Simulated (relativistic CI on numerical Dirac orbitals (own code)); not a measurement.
## Radial parameters of Og LXXXVIII

Computed by Dirac-Coulomb-Breit CI, separate exchange-only KLI orbitals for each configuration, a model potential for QED, unscaled Slater integrals (own radial code, finite nucleus).

Slater integrals F^k, G^k are unscaled and averaged over j, outside the closed core [Ar] 3d10; ζ comes from projecting the Hamiltonian with its Breit term on Σ l·s of the shell.

- 4s2 4p: ζ(4p) = 7.1691e+06 cm⁻¹; <r>(4p) = 0.2075, <r^2>(4p) = 0.04943 (bohr units).
- 4s2 4d: ζ(4d) = 717820 cm⁻¹; <r>(4d) = 0.2101, <r^2>(4d) = 0.05076 (bohr units).
- 4s 4p2: F^2(4p,4p) = 467840, G^1(4s,4p) = 593890, ζ(4p) = 7.1647e+06 cm⁻¹; <r>(4s) = 0.1912, <r^2>(4s) = 0.04152, <r>(4p) = 0.2074, <r^2>(4p) = 0.04941 (bohr units).

Averages of the first 10 configurations, taken without configuration mixing, which lowers the lowest level and can move excited configurations by several eV; other configurations of the list can lie among them:

| Configuration | Parity | States | Average energy above the lowest level (eV) |
| --- | --- | --- | --- |
| 4s2 4p | odd | 6 | 890.3 |
| 4s2 4d | even | 10 | 1797.1 |
| 4s 4p2 | even | 30 | 1994.6 |
| 4s2 4f | odd | 14 | 2256.0 |
| 4p3 | odd | 20 | 3120.1 |
| 4s 4p 4d | odd | 120 | 2892.7 |
| 4s 4p 4f | even | 168 | 3351.5 |
| 4p 4d2 | odd | 270 | 4905.2 |
| 4s 4d2 | even | 90 | 3797.2 |
| 4p 4f2 | odd | 546 | 5819.1 |

Timing: the run behind this took 0.89 s of wall time on one thread (processor not recorded).
